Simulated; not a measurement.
Consider the ligand exchange at the Si–C bond: `C#C[SiH](F)CF` + CH₃OH → `C#C[SiH](F)OC` + `CF`.

Computed with an electronic-structure code on PBE0-D4/def2-TZVP structures; ΔE is electronic, products minus reactants. CBS: MP2 limit from def2 TZ/QZ plus the TZ coupled-cluster correction, frozen cores. This one scheme is used for every species. Functionals use def2-TZVPP. HSE06 is defined as in plane-wave codes. Each species was taken in one conformer, which may not be the lowest.

(1) Is it downhill or uphill in electronic energy at CCSD(T)/CBS, and by how much? (Best estimate.)

(2) What do these levels give: HSE06-D4, revPBE, r2SCANh, BHLYP, CAM-B3LYP, MP2/def2-QZVPP? (Best estimate.)

Largest T1 diagnostic among the species: 0.012.

Answers

(1) The calculation gave: Downhill: ΔE = -32.9 kcal/mol.

(2) Computed: HSE06-D4 -30.8, revPBE -28.4, r2SCANh -32.5, BHLYP -34.2, CAM-B3LYP -33.2, MP2/def2-QZVPP -34.1 kcal/mol.

From PBE to PBE0 (25 % exact exchange), in def2-TZVPP and without D4, ΔE moves by −1.4 kcal/mol. In def2-TZVPP, CCSD(T) changes the Hartree–Fock value by +3.0 kcal/mol (the triples alone add +0.3 kcal/mol) and MP2 changes it by +2.0 kcal/mol.

Wall times of runs on species here (5 to 11 atoms): HSE06-D4/def2-TZVPP single point, 0.65 s on 2 threads; PBE0-D4/def2-TZVP vibrational analysis (4 runs), 7.5 s to 3.2 min each on 2 to 4 threads. The processor was Arm Neoverse V1 (where recorded). Some hosts were shared, and the program was a development build.
